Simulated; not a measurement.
Molecule: Be$_{2}$, net charge 0, singlet state. 
Geometry from a B3LYP-D3(BJ)/def2-TZVP optimisation:
```
Be
Be 1 2.6200
```

Atomisation energy built up term by term with the program (kcal/mol; UHF references for open shells; valence terms freeze the core; atomic spin-orbit terms are left out; no core correlation term is included; no scalar relativity (X2C) term is included). Basis-set limits of correlation are two-point, X^-3; Hartree-Fock from the larger set.

The Hartree-Fock reference is unstable (checked in the largest basis), which strains HF and MP2. The T1 diagnostic of CCSD in the largest basis is 0.026, which is high, so the coupled-cluster rows are less sure than usual.

```tsv
term	basis	kcal/mol
Hartree-Fock	def2-QZVPPD	-5.52
CCSD correlation	CBS(def2-TZVPPD,def2-QZVPPD)	?
(T)	CBS(def2-TZVPPD,def2-QZVPPD)	?
sum: De		?
```

Question: Some entries are withheld; supply them.

Answer: 
- CCSD correlation, kcal/mol: 5.00
- (T), kcal/mol: 2.26
- sum: De, kcal/mol: 1.7
